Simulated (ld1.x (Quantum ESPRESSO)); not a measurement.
PBE TM dataset for Po (Z = 84), scalar-relativistic all-electron reference.

* Element: polonium
* Generator: ld1.x (Quantum ESPRESSO) 7.5
* Type: norm-conserving Troullier–Martins (Kleinman–Bylander form)
* Functional: PBE
* Relativity: scalar-relativistic
* Frozen core: [Xe] 4f14 5d10
* Valence charge: 6
* Reference configuration: 6s2 6p3 (charge +1)
* Partial waves: 6s (bound): rc 1.35 bohr; 6p (bound): rc 2.45 bohr
* Local potential: all-electron potential smoothed inside 1.10 bohr (lloc = -1)
* Core correction: none

Poles of the logarithmic derivatives, all-electron (AE) and pseudo (PS). s: poles at -1.0 (AE) and -1.0, 0.9 (PS) Ry. p: poles at 0.8 (AE) and 0.7 (PS) Ry. Test radius 2.65 bohr.

- Cutoffs needed: 120 Ry and 200 Ry (the cutoffs (Ry, on a coarse ladder) from which the occupation-weighted sum of valence levels, in a spherical-Bessel basis at the reference potential, stays within 10 and 1 mRy of its value at 400 Ry)
- Ghost test: ghost states, extra bound levels that the all-electron valence spectrum of the same l lacks: s at -219.4 eV, p at -194.8 eV, d at -94.9 eV, d at -5.7 eV; a true bound ghost makes a file unfit for plane-wave use (spherical-Bessel basis up to 400 Ry, 20 bohr box)
- Largest excitation error: +181 meV (all-electron minus pseudo) for 6s0 6p6, out of 7 test configurations

Time and hardware: the calculation behind this took 1.9 s (wall time) on one thread (processor not recorded).
